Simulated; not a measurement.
Values are calculated unless marked as measured or tabulated.
Ionisation of the lawrencium ion Lr+, [Rn] 5f14 7s2, to Lr2+, [Rn] 5f14 7s1, under several functionals. Non-relativistic Kohn-Sham, spin-polarised, spherical densities, point nucleus; open shells are filled with parallel spins first (spin-orbit coupling, left out, can overturn this in heavy ions); a radial shooting solver on a logarithmic mesh with Libxc functionals.

[
 {"functional": "TASK exchange with Perdew-Wang LDA correlation", "E(Lr+) (hartree)": "-33560.2377", "Exc (hartree)": "-522.2754", "IE (eV)": "11.140", "-e(HOMO) (eV)": "9.639", "<r> HOMO (bohr)": "3.969", "IE error (eV)": "-3.400"},
 {"functional": "LDA (Slater exchange, Perdew-Wang correlation)", "E(Lr+) (hartree)": "-33551.2826", "Exc (hartree)": "-513.1693", "IE (eV)": "12.462", "-e(HOMO) (eV)": "9.830", "<r> HOMO (bohr)": "3.731", "IE error (eV)": "-2.078"},
 {"functional": "revPBE", "E(Lr+) (hartree)": "-33563.1179", "Exc (hartree)": "-525.0904", "IE (eV)": "12.124", "-e(HOMO) (eV)": "9.575", "<r> HOMO (bohr)": "3.786", "IE error (eV)": "-2.416"},
 {"functional": "exchange-only LDA", "E(Lr+) (hartree)": "-33540.2347", "Exc (hartree)": "-502.0265", "IE (eV)": "11.296", "-e(HOMO) (eV)": "8.880", "<r> HOMO (bohr)": "3.796", "IE error (eV)": "-3.244"},
 {"functional": "r2SCAN", "E(Lr+) (hartree)": "-33563.2782", "Exc (hartree)": "-525.2957", "IE (eV)": "11.888", "-e(HOMO) (eV)": "9.684", "<r> HOMO (bohr)": "3.821", "IE error (eV)": "-2.652"},
 {"functional": "Wu-Cohen GGA", "E(Lr+) (hartree)": "-33561.5799", "Exc (hartree)": "-523.5388", "IE (eV)": "12.116", "-e(HOMO) (eV)": "9.676", "<r> HOMO (bohr)": "3.754", "IE error (eV)": "-2.424"},
 {"functional": "exchange-only PBE", "E(Lr+) (hartree)": "-33556.1104", "Exc (hartree)": "-518.0150", "IE (eV)": "11.549", "-e(HOMO) (eV)": "8.941", "<r> HOMO (bohr)": "3.823", "IE error (eV)": "-2.991"},
 {"functional": "RPBE", "E(Lr+) (hartree)": "-33563.2587", "Exc (hartree)": "-525.2325", "IE (eV)": "12.166", "-e(HOMO) (eV)": "9.555", "<r> HOMO (bohr)": "3.796", "IE error (eV)": "-2.374"},
 {"functional": "BP86", "E(Lr+) (hartree)": "-33565.5381", "Exc (hartree)": "-527.5228", "IE (eV)": "12.357", "-e(HOMO) (eV)": "9.795", "<r> HOMO (bohr)": "3.752", "IE error (eV)": "-2.183"},
 {"functional": "XLYP", "E(Lr+) (hartree)": "-33564.9728", "Exc (hartree)": "-526.9407", "IE (eV)": "12.318", "-e(HOMO) (eV)": "9.539", "<r> HOMO (bohr)": "3.759", "IE error (eV)": "-2.222"},
 {"functional": "MS2 meta-GGA", "E(Lr+) (hartree)": "-33560.9682", "Exc (hartree)": "-522.9176", "IE (eV)": "12.169", "-e(HOMO) (eV)": "9.757", "<r> HOMO (bohr)": "3.781", "IE error (eV)": "-2.371"}
]

NIST Atomic Spectra Database: 14.54 eV (theoretical). Closest: LDA (Slater exchange, Perdew-Wang correlation). The Delta-SCF values span 1.32 eV, the total energies 25.30 hartree. The highest occupied level is 7s. Relativity is left out here, which matters for elements this heavy.

Cost: 22 timed runs behind this took 0.23 to 0.38 s of wall time each (median 0.27 s), on one thread (processor not recorded).
